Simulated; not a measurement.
Program: an electronic-structure code. Geometries: PBE0-D4/def2-TZVP. ΔE: electronic, gas phase. CCSD(T)/CBS is the MP2 limit (def2-TZVPP, def2-QZVPP) plus CCSD(T) − MP2 in def2-TZVPP, frozen cores. This one scheme is used for every species. Functionals use def2-TZVPP. B3LYP here is the variant with VWN-RPA as its local correlation; programs differ in this. For Ga outer-core shells are correlated without core-valence functions, which leaves a few kJ/mol of doubt a bond. Scalar relativity is left out up to krypton. One conformer a species, not always the lowest.

`CC(C)O[Si]F` + `[Cl][GaH][Cl]` → `F[Si]Cl` + `CC(C)[O][GaH][Cl]`  (redistribution)

CCSD(T)/CBS gives +0.78 eV.

Task: Another level gave +0.79 eV. Which?
A. B3LYP/def2-TZVPP
B. PBE-D4/def2-TZVPP
C. CCSD(T)/def2-TZVPP
D. HF/def2-TZVPP

Result: C. CCSD(T)/def2-TZVPP 0.79, B3LYP 0.86, HF/def2-TZVPP 1.04, PBE-D4 0.71 eV.

Largest T1 diagnostic among the species: 0.014.

In def2-TZVPP, CCSD(T) changes the Hartree–Fock value by −0.25 eV (the triples alone add −0.04 eV) and MP2 changes it by −0.26 eV. The D4 term adds −0.06 eV with B3LYP and −0.03 eV with PBE0; it sums over pairs of atoms, weighted by their polarisabilities, and B3LYP, whose exchange is more repulsive, gets the larger term. From PBE to PBE0 (25 % exact exchange), in def2-TZVPP and without D4, ΔE moves by +0.08 eV.

CCSD(T)/CBS has its own doubt, a few kJ/mol and more with outer-core shells, so smaller differences from it don't rank the levels.

Wall times of runs on species here (3 to 4 atoms): CCSD(T)/def2-QZVPP single point, 2.8 s on one NVIDIA H100 GPU, with 2 threads; PBE0-D4/def2-TZVP vibrational analysis (2 runs), 9.5 to 53 s each on 2 threads. The processor was AMD EPYC 7R13 (where recorded). Some hosts and some GPUs were shared with other jobs. The program was a development build.
